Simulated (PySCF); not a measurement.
PySCF input file for C4H2ClF3, SMILES ClC=C=CC(F)(F)F, PBE/def2-TZVP. Geometry: PBE0-D3(BJ)/def2-SVP.

```python
import numpy as np
from pyscf import gto, scf, dft, lo
from pyscf.data import radii

mol = gto.M(
    atom='''
    F    -2.48271307   -0.34613513    0.43517362
    C    -1.62256890    0.30743395   -0.35042552
    F    -2.30667753    0.72614708   -1.41974341
    F    -1.19437265    1.37827197    0.30815564
    C    -0.49966713   -0.59708325   -0.76766148
    C     0.75627976   -0.34625292   -0.50783551
    C     2.01365149   -0.08818174   -0.26562229
    Cl    2.83190586   -0.61596469    1.15947090
    H    -0.80639933   -1.49706936   -1.31372450
    H     2.63169745    0.48841777   -0.96028457
    ''',
    basis='def2-TZVP',
    charge=0,
    spin=0,
    max_memory=1600,
    verbose=4,
)
mf = dft.RKS(mol, xc='pbe').density_fit(auxbasis='def2-universal-jkfit')
mf.grids.level = 3
mf.conv_tol = 1e-10
mf.max_cycle = 100
mf.kernel()
mf.analyze()

# [left out here: the lines that compute and print the populations, bond orders and multipoles]
```

Program output:

```
PySCF version 2.14.0

[INPUT] verbose = 4
[INPUT] num. atoms = 10
[INPUT] num. electrons = 70
[INPUT] charge = 0
[INPUT] spin (= nelec alpha-beta = 2S) = 0
[INPUT] symmetry False subgroup None
[INPUT] Mole.unit = angstrom
[INPUT] Symbol           X                Y                Z      unit          X                Y                Z       unit  Magmom
[INPUT]  1 F     -2.482713070000  -0.346135130000   0.435173620000 AA   -4.691647748178  -0.654100597791   0.822358958436 Bohr   0.0
[INPUT]  2 C     -1.622568900000   0.307433950000  -0.350425520000 AA   -3.066210839237   0.580965966893  -0.662208259858 Bohr   0.0
[INPUT]  3 F     -2.306677530000   0.726147080000  -1.419743410000 AA   -4.358988789388   1.372219107353  -2.682926212056 Bohr   0.0
[INPUT]  4 F     -1.194372650000   1.378271970000   0.308155640000 AA   -2.257037199171   2.604556548465   0.582329763340 Bohr   0.0
[INPUT]  5 C     -0.499667130000  -0.597083250000  -0.767661480000 AA   -0.944234029147  -1.128323816065  -1.450669953578 Bohr   0.0
[INPUT]  6 C      0.756279760000  -0.346252920000  -0.507835510000 AA    1.429161619952  -0.654323188631  -0.959670030229 Bohr   0.0
[INPUT]  7 C      2.013651490000  -0.088181740000  -0.265622290000 AA    3.805249826422  -0.166639337788  -0.501953380680 Bohr   0.0
[INPUT]  8 Cl     2.831905860000  -0.615964690000   1.159470900000 AA    5.351526485951  -1.164004566503   2.191082450403 Bohr   0.0
[INPUT]  9 H     -0.806399330000  -1.497069360000  -1.313724500000 AA   -1.523873880733  -2.829051079878  -2.482579508131 Bohr   0.0
[INPUT] 10 H      2.631697450000   0.488417770000  -0.960284570000 AA    4.973187423216   0.922975819671  -1.814674838946 Bohr   0.0

nuclear repulsion = 420.657784823998
number of shells = 98
number of NR pGTOs = 401
number of NR cGTOs = 266
basis = def2-TZVP
ecp = {}


******** <class 'pyscf.df.df_jk.DFRKS'> ********
method = DFRKS
initial guess = minao
damping factor = 0
level_shift factor = 0
DIIS = <class 'pyscf.scf.diis.CDIIS'>
[...]
pop of  0 F 2py           1.84270
pop of  0 F 2pz           1.78791
pop of  0 F 3px           0.00255
pop of  0 F 3py           0.00347
pop of  0 F 3pz           0.00256
pop of  0 F 4px           0.00019
pop of  0 F 4py           0.00019
pop of  0 F 4pz           0.00019
pop of  0 F 3dxy          0.00191
pop of  0 F 3dyz          0.00168
pop of  0 F 3dz^2         0.00122
pop of  0 F 3dxz          0.00247
pop of  0 F 3dx2-y2       0.00112
pop of  0 F 4dxy          0.00024
pop of  0 F 4dyz          0.00021
pop of  0 F 4dz^2         0.00016
pop of  0 F 4dxz          0.00031
pop of  0 F 4dx2-y2       0.00013
pop of  0 F 4f-3          0.00006
pop of  0 F 4f-2          0.00014
pop of  0 F 4f-1          0.00004
pop of  0 F 4f+0          0.00005
pop of  0 F 4f+1          0.00006
pop of  0 F 4f+2          0.00006
pop of  0 F 4f+3          0.00004
pop of  1 C 1s            1.99987
pop of  1 C 2s            0.85409
pop of  1 C 3s            0.01228
pop of  1 C 4s            0.00053
pop of  1 C 5s            0.00015
pop of  1 C 2px           0.82290
pop of  1 C 2py           0.77468
pop of  1 C 2pz           0.71400
pop of  1 C 3px           0.01390
pop of  1 C 3py           0.01464
pop of  1 C 3pz           0.01509
pop of  1 C 4px           0.00048
pop of  1 C 4py           0.00053
pop of  1 C 4pz           0.00052
pop of  1 C 3dxy          0.00525
pop of  1 C 3dyz          0.00447
pop of  1 C 3dz^2         0.00598
pop of  1 C 3dxz          0.00430
pop of  1 C 3dx2-y2       0.00436
pop of  1 C 4dxy          0.00038
pop of  1 C 4dyz          0.00054
pop of  1 C 4dz^2         0.00022
pop of  1 C 4dxz          0.00048
pop of  1 C 4dx2-y2       0.00051
pop of  1 C 4f-3          0.00035
pop of  1 C 4f-2          0.00105
pop of  1 C 4f-1          0.00046
pop of  1 C 4f+0          0.00021
pop of  1 C 4f+1          0.00050
pop of  1 C 4f+2          0.00039
pop of  1 C 4f+3          0.00033
pop of  2 F 1s            1.99995
pop of  2 F 2s            1.83870
pop of  2 F 3s            0.00535
pop of  2 F 4s            0.00077
pop of  2 F 5s            0.00005
pop of  2 F 2px           1.81877
pop of  2 F 2py           1.88552
pop of  2 F 2pz           1.68531
pop of  2 F 3px           0.00284
pop of  2 F 3py           0.00308
pop of  2 F 3pz           0.00264
pop of  2 F 4px           0.00017
pop of  2 F 4py           0.00015
pop of  2 F 4pz           0.00026
pop of  2 F 3dxy          0.00088
pop of  2 F 3dyz          0.00172
pop of  2 F 3dz^2         0.00219
pop of  2 F 3dxz          0.00282
pop of  2 F 3dx2-y2       0.00075
pop of  2 F 4dxy          0.00012
pop of  2 F 4dyz          0.00022
pop of  2 F 4dz^2         0.00026
pop of  2 F 4dxz          0.00035
pop of  2 F 4dx2-y2       0.00009
pop of  2 F 4f-3          0.00002
pop of  2 F 4f-2          0.00009
pop of  2 F 4f-1          0.00007
pop of  2 F 4f+0          0.00006
pop of  2 F 4f+1          0.00014
pop of  2 F 4f+2          0.00006
pop of  2 F 4f+3          0.00001
pop of  3 F 1s            1.99995
pop of  3 F 2s            1.83314
pop of  3 F 3s            0.00525
pop of  3 F 4s            0.00076
pop of  3 F 5s            0.00004
pop of  3 F 2px           1.89547
pop of  3 F 2py           1.66614
pop of  3 F 2pz           1.82465
pop of  3 F 3px           0.00385
pop of  3 F 3py           0.00202
pop of  3 F 3pz           0.00270
pop of  3 F 4px           0.00018
pop of  3 F 4py           0.00022
pop of  3 F 4pz           0.00017
pop of  3 F 3dxy          0.00185
pop of  3 F 3dyz          0.00293
pop of  3 F 3dz^2         0.00113
pop of  3 F 3dxz          0.00086
pop of  3 F 3dx2-y2       0.00186
pop of  3 F 4dxy          0.00022
pop of  3 F 4dyz          0.00037
pop of  3 F 4dz^2         0.00014
pop of  3 F 4dxz          0.00011
pop of  3 F 4dx2-y2       0.00022
pop of  3 F 4f-3          0.00005
pop of  3 F 4f-2          0.00009
pop of  3 F 4f-1          0.00007
pop of  3 F 4f+0          0.00006
pop of  3 F 4f+1          0.00002
pop of  3 F 4f+2          0.00010
pop of  3 F 4f+3          0.00008
pop of  4 C 1s            1.99985
pop of  4 C 2s            0.98372
pop of  4 C 3s            0.00500
pop of  4 C 4s            0.00126
pop of  4 C 5s            0.00015
pop of  4 C 2px           1.03281
pop of  4 C 2py           1.07422
pop of  4 C 2pz           1.06324
pop of  4 C 3px           0.00698
pop of  4 C 3py           0.00455
pop of  4 C 3pz           0.00370
pop of  4 C 4px           0.00194
pop of  4 C 4py           0.00069
pop of  4 C 4pz           0.00048
pop of  4 C 3dxy          0.00148
pop of  4 C 3dyz          0.00160
pop of  4 C 3dz^2         0.00125
pop of  4 C 3dxz          0.00126
pop of  4 C 3dx2-y2       0.00151
pop of  4 C 4dxy          0.00025
pop of  4 C 4dyz          0.00030
pop of  4 C 4dz^2         0.00014
pop of  4 C 4dxz          0.00036
pop of  4 C 4dx2-y2       0.00050
pop of  4 C 4f-3          0.00063
pop of  4 C 4f-2          0.00036
pop of  4 C 4f-1          0.00030
pop of  4 C 4f+0          0.00057
pop of  4 C 4f+1          0.00039
pop of  4 C 4f+2          0.00047
pop of  4 C 4f+3          0.00055
pop of  5 C 1s            1.99984
pop of  5 C 2s            0.94744
pop of  5 C 3s            0.00660
pop of  5 C 4s            0.00087
pop of  5 C 5s            0.00021
pop of  5 C 2px           1.07100
pop of  5 C 2py           0.97962
pop of  5 C 2pz           0.94521
pop of  5 C 3px           0.00522
pop of  5 C 3py           0.00422
pop of  5 C 3pz           0.00386
pop of  5 C 4px           0.00130
pop of  5 C 4py           0.00023
pop of  5 C 4pz           0.00035
pop of  5 C 3dxy          0.00064
pop of  5 C 3dyz          0.00015
pop of  5 C 3dz^2         0.00072
pop of  5 C 3dxz          0.00071
pop of  5 C 3dx2-y2       0.00191
pop of  5 C 4dxy          0.00046
pop of  5 C 4dyz          0.00009
pop of  5 C 4dz^2         0.00010
pop of  5 C 4dxz          0.00035
pop of  5 C 4dx2-y2       0.00011
pop of  5 C 4f-3          0.00091
pop of  5 C 4f-2          0.00017
pop of  5 C 4f-1          0.00006
pop of  5 C 4f+0          0.00039
pop of  5 C 4f+1          0.00089
pop of  5 C 4f+2          0.00061
pop of  5 C 4f+3          0.00144
pop of  6 C 1s            1.99985
pop of  6 C 2s            0.99815
pop of  6 C 3s            0.00552
pop of  6 C 4s            0.00137
pop of  6 C 5s            0.00013
pop of  6 C 2px           1.05997
pop of  6 C 2py           1.08217
pop of  6 C 2pz           0.97349
pop of  6 C 3px           0.00618
pop of  6 C 3py           0.00214
pop of  6 C 3pz           0.00496
pop of  6 C 4px           0.00192
pop of  6 C 4py           0.00048
pop of  6 C 4pz           0.00086
pop of  6 C 3dxy          0.00147
pop of  6 C 3dyz          0.00246
pop of  6 C 3dz^2         0.00249
pop of  6 C 3dxz          0.00147
pop of  6 C 3dx2-y2       0.00219
pop of  6 C 4dxy          0.00020
pop of  6 C 4dyz          0.00012
pop of  6 C 4dz^2         0.00007
pop of  6 C 4dxz          0.00027
pop of  6 C 4dx2-y2       0.00005
pop of  6 C 4f-3          0.00045
pop of  6 C 4f-2          0.00081
pop of  6 C 4f-1          0.00042
pop of  6 C 4f+0          0.00034
pop of  6 C 4f+1          0.00091
pop of  6 C 4f+2          0.00050
pop of  6 C 4f+3          0.00043
pop of  7 Cl 1s           1.99999
pop of  7 Cl 2s           1.99963
pop of  7 Cl 3s           1.86358
pop of  7 Cl 4s           0.00338
pop of  7 Cl 5s           0.00022
pop of  7 Cl 2px          1.99989
pop of  7 Cl 2py          1.99989
pop of  7 Cl 2pz          1.99987
pop of  7 Cl 3px          1.79017
pop of  7 Cl 3py          1.86194
pop of  7 Cl 3pz          1.45217
pop of  7 Cl 4px          0.00316
pop of  7 Cl 4py          0.00222
pop of  7 Cl 4pz          0.00466
pop of  7 Cl 5px          0.00018
pop of  7 Cl 5py          0.00016
pop of  7 Cl 5pz          0.00031
pop of  7 Cl 6px          0.00012
pop of  7 Cl 6py          0.00007
pop of  7 Cl 6pz          0.00006
pop of  7 Cl 3dxy         0.00218
pop of  7 Cl 3dyz         0.00399
pop of  7 Cl 3dz^2        0.00538
pop of  7 Cl 3dxz         0.00504
pop of  7 Cl 3dx2-y2      0.00084
pop of  7 Cl 4dxy         0.00002
pop of  7 Cl 4dyz         0.00013
pop of  7 Cl 4dz^2        0.00016
pop of  7 Cl 4dxz         0.00015
pop of  7 Cl 4dx2-y2      0.00013
pop of  7 Cl 4f-3         0.00003
pop of  7 Cl 4f-2         0.00022
pop of  7 Cl 4f-1         0.00018
pop of  7 Cl 4f+0         0.00020
pop of  7 Cl 4f+1         0.00035
pop of  7 Cl 4f+2         0.00014
pop of  7 Cl 4f+3         0.00003
pop of  8 H 1s            0.83014
pop of  8 H 2s            0.00620
pop of  8 H 3s            0.00322
pop of  8 H 2px           0.00017
pop of  8 H 2py           0.00057
pop of  8 H 2pz           0.00033
pop of  9 H 1s            0.82628
pop of  9 H 2s            0.00638
pop of  9 H 3s            0.00340
pop of  9 H 2px           0.00043
pop of  9 H 2py           0.00033
pop of  9 H 2pz           0.00041
 [note: PySCF takes these on meta-Lowdin orbitals]
 ** Mulliken atomic charges  **
charge of    0F =     -0.25165
charge of    1C =      0.74654
charge of    2F =     -0.25339
charge of    3F =     -0.24473
charge of    4C =     -0.19050
charge of    5C =      0.02433
charge of    6C =     -0.15185
charge of    7Cl =     -0.00086
charge of    8H =      0.15936
charge of    9H =      0.16276
Dipole moment(X, Y, Z, Debye):  1.12386, -0.65269, -1.26168
Mulliken charges [-0.1244  0.4165 -0.1262 -0.1215 -0.221   0.0375 -0.1253 -0.0502  0.1507
  0.1637] spin [0. 0. 0. 0. 0. 0. 0. 0. 0. 0.]
lowdin charges [ 0.2278 -0.7503  0.2254  0.2439 -0.1283 -0.0735 -0.4589  0.3969  0.1695
  0.1476] spin [0. 0. 0. 0. 0. 0. 0. 0. 0. 0.]
meta_lowdin charges [-0.2517  0.7465 -0.2534 -0.2447 -0.1905  0.0243 -0.1518 -0.0009  0.1594
  0.1628] spin [0. 0. 0. 0. 0. 0. 0. 0. 0. 0.]
IAO charges [-0.2649  0.7857 -0.2666 -0.2582 -0.2273  0.0317 -0.204   0.0197  0.1906
  0.1934] spin [0. 0. 0. 0. 0. 0. 0. 0. 0. 0.]
bond order F1-C2: Mayer 1.176, Wiberg (Lowdin) 1.782
bond order C2-F3: Mayer 1.174, Wiberg (Lowdin) 1.779
bond order C2-F4: Mayer 1.208, Wiberg (Lowdin) 1.802
bond order F1-C5: Mayer 0.010, Wiberg (Lowdin) 0.120
bond order C2-C5: Mayer 0.991, Wiberg (Lowdin) 1.132
bond order F3-C5: Mayer 0.011, Wiberg (Lowdin) 0.120
bond order F4-C5: Mayer -0.029, Wiberg (Lowdin) 0.110
bond order C2-C6: Mayer 0.023, Wiberg (Lowdin) 0.236
bond order C5-C6: Mayer 1.919, Wiberg (Lowdin) 2.009
bond order C5-C7: Mayer 0.048, Wiberg (Lowdin) 0.331
bond order C6-C7: Mayer 1.889, Wiberg (Lowdin) 2.085
bond order C6-Cl8: Mayer 0.032, Wiberg (Lowdin) 0.246
bond order C7-Cl8: Mayer 1.180, Wiberg (Lowdin) 1.740
bond order C5-H9: Mayer 0.913, Wiberg (Lowdin) 0.796
bond order C6-H9: Mayer 0.001, Wiberg (Lowdin) 0.120
bond order C6-H10: Mayer 0.000, Wiberg (Lowdin) 0.130
bond order C7-H10: Mayer 0.916, Wiberg (Lowdin) 0.844
dipole / D [ 1.1239 -0.6527 -1.2617] traceless quadrupole (Buckingham) / D A [[-1.6841  4.0681 -2.358 ]
 [ 4.0681  0.6153  1.3496]
 [-2.358   1.3496  1.0688]]
ESP charges [-0.176   0.599  -0.1908 -0.1652 -0.3857  0.1873 -0.3124  0.0038  0.212
  0.228 ]
```

The run converged.

Cost: about 40 core-seconds (a rough figure).
